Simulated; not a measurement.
Values are calculated unless marked as measured or tabulated.
All-electron atom: Rf103+ in 1s1. Code: a radial shooting solver on a logarithmic mesh with Libxc functionals. Model: scalar-relativistic Kohn-Sham, r2SCAN, spin-polarised, spherical densities, finite nucleus; open shells are filled with parallel spins first (spin-orbit coupling, left out, can overturn this in heavy ions); meta-GGA in the generalised Kohn-Sham scheme; Fermi nuclear charge, rms radius 5.95 fm (estimated from 0.836 A^(1/3) + 0.57 fm).

Unscreened Slater integrals over Kohn-Sham orbitals (hartree). They are taken over the spin-up orbitals. Empty in this configuration: 2s.

integral    value
F0(1s,1s)  87.364
F0(1s,2s)  29.263
G0(1s,2s)  3.4389
F0(2s,2s)  20.229

Cost: the calculation behind this took 0.03 s (wall time) on one thread (processor not recorded).
